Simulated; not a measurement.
Results of a calculation; reference values are marked as such.
Species: the curium ion Cm82+. Configuration: [Ne] 3s2 3p2.

Code: a radial shooting solver on a logarithmic mesh with Libxc functionals. Model: scalar-relativistic Kohn-Sham, PBE, spin-unpolarised, spherical densities, point nucleus.

Energy parts (hartree):
| part | energy |
|---|---|
| total | -21880.2858 |
| kinetic | 27844.4561 |
| electron-nucleus | -51054.2954 |
| Hartree | 1550.3906 |
| exchange-correlation | -220.8372 |

Orbitals (lengths in bohr, moments of r in powers of bohr; <r^-3> diverges for s and p1/2; r(max) is where P^2 peaks; r(90%) holds 90 % of the orbital's charge):
| orbital | occ. | eigenvalue (hartree) | <r^-3> | r(90%) | r(max) | <r^2> |
|---|---|---|---|---|---|---|
| 1s | 2 | -5037.506 | - | 0.0238 | 0.007484 | 0.0002305 |
| 2s | 2 | -1186.079 | - | 0.0830 | 0.04488 | 0.003359 |
| 2p | 6 | -1021.783 | 58550 | 0.0816 | 0.03879 | 0.003054 |
| 3s | 2 | -477.6403 | - | 0.189 | 0.1228 | 0.01926 |
| 3p | 2 | -430.4805 | 17170 | 0.196 | 0.1248 | 0.02019 |

The highest occupied level is 3p at -11714.0 eV. The density falls to 0.001 e/bohr^3 at r = 0.42 bohr.

The run behind this needed 0.08 s on one thread (processor not recorded).
